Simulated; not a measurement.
The gradient vanishes at this geometry of H6NSi2.

```xyz
9

Si    -1.7718    -0.1581     0.0000
N     -0.2140     0.5570     0.0000
Si     1.4550    -0.1406     0.0000
H     -2.9533     0.7334     0.0000
H     -1.9036    -1.6280     0.0000
H     -0.2259     1.5842     0.0000
H      2.8739    -0.7346     0.0000
H      1.9551     1.3060     0.0000
H      0.7847    -1.5194     0.0000
```
Charge 0, spin multiplicity 2.

Q: A frequency calculation with PBE/def2-TZVP, unrestricted follows. What does it show?

A: Saddle of order 2, 818i, 590i cm⁻¹. Harmonic wavenumbers (cm⁻¹): 818i, 590i, 174, 193, 269, 464 (the lowest ones). The lowest imaginary mode moves mainly H7, H9, H8. Stepping along it and relaxing lowers the energy by 59.9 kcal/mol: the bonds are kept (that point against this one: N–Si 1.75 against 1.71/1.81 Å; sorted bond angles differing by up to 68°, perhaps another electronic state), and the point group is then C1 (minimum). At the final point <S²> = 0.75.
